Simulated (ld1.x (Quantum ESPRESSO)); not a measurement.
**Pseudopotential generation for fermium (Fm): PAW, LDA (PZ), scalar-relativistic.**

| Item | Value |
| --- | --- |
| Element | fermium (Fm) |
| Generator | ld1.x (Quantum ESPRESSO) 7.5 |
| Type | PAW |
| Functional | LDA (PZ) |
| Relativity | scalar-relativistic |
| Frozen core | [Xe] 4f14 5d10 |
| Valence charge | 22 |
| Reference configuration | 5f12 6s2 6p6 6d0 7s0 7p0 (charge +2) |
| Partial waves | 6s (bound): rcut 1.90, rcutus 2.50 bohr; 7s (bound, empty): rcut 1.90, rcutus 2.50 bohr; 6p (bound): rcut 2.05, rcutus 2.55 bohr; 7p (bound, empty): rcut 2.05, rcutus 2.55 bohr; 6d (bound, empty): rcut 3.60, rcutus 3.85 bohr; 6d channel at -0.65 Ry: rcut 3.60, rcutus 3.85 bohr; 5f (bound): rcut 1.15, rcutus 1.30 bohr; 5f channel at -0.25 Ry: rcut 1.15, rcutus 1.30 bohr |
| Local potential | all-electron potential smoothed inside 3.05 bohr (lloc = -2) |
| Core correction | Bessel-smoothed model core, default radius (core density twice the valence density) |
| Augmentation charge | PSQ, radius 0.80 bohr |

All-electron outer shells of the reference configuration (LDA (PZ), scalar-relativistic, ld1.x):

```
shell  level (eV)  outermost node (bohr)  outermost maximum (bohr)
   5p     -296.85                   0.36                      0.61
   5d     -151.30                   0.37                      0.68
   6s      -75.29                   0.66                      1.14
   6p      -39.97                   0.76                      1.39
   5f      -19.95                   0.37                      0.82
   7s      -15.89                   1.49                      2.84
   6d      -13.26                   0.91                      2.11
   7p       -9.90                   1.92                      3.79
```

**Question.** Is a potential produced?

**Answer.** No. ld1.x (Quantum ESPRESSO) 7.5 stopped with "new_paw_hamiltonian: negative rho": the spherical valence density built from the smooth waves and the augmentation charge turned negative at some radius.

Timing: the calculation behind this lasted 0.24 s of wall time on one thread (processor not recorded).
